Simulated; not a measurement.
Th65+, 25 electrons, occupied as [Ar] 3d7.

Method: scalar-relativistic Kohn-Sham, SCAN, spin-polarised, spherical densities, finite nucleus; open shells are filled with parallel spins first (spin-orbit coupling, left out, can overturn this in heavy ions); meta-GGA in the generalised Kohn-Sham scheme; Fermi nuclear charge, rms radius 5.7848 fm; computed with a radial shooting solver on a logarithmic mesh with Libxc functionals.

Energy parts (eV):
total: -606761.98
kinetic: 722260.10
electron-nucleus: -1402469.97
Hartree: 81172.11
exchange-correlation: -7724.23

Orbitals (lengths in bohr, moments of r in powers of bohr; r(90%) holds 90 % of the orbital's charge):
orbital  occ.  eigenvalue (eV)       <r^4>  r(90%)      <r^2>      <r>
1s up       1        -114570.9   2.201e-07  0.0260  0.0002785  0.01410
1s down     1        -114570.2   2.201e-07  0.0260  0.0002785  0.01410
2s up       1        -24881.36  0.00002988  0.0920   0.004138  0.05899
2s down     1        -24863.19  0.00002982  0.0920   0.004134  0.05896
2p up       3        -21561.99  0.00002644  0.0892   0.003649  0.05459
2p down     3        -21545.71  0.00002637  0.0891   0.003644  0.05456
3s up       1        -9222.462   0.0009253   0.216    0.02498   0.1479
3s down     1        -9195.721   0.0009303   0.216    0.02505   0.1481
3p up       3        -8272.893    0.001035   0.223    0.02601   0.1499
3p down     3        -8246.847    0.001042   0.223    0.02609   0.1501
3d up       5        -7495.960   0.0007423   0.206    0.02104   0.1348
3d down     2        -7464.439   0.0007487   0.207    0.02112   0.1350

The highest occupied level is 3d down at -7464.4 eV. The spin density at the nucleus is -105.5 e/bohr^3 (1s -43.2, 2s -437.3, 3s 375.0). The density falls to 0.001 e/bohr^3 at r = 0.51 bohr.

The run behind this took 0.18 s of wall time on one thread (processor not recorded).
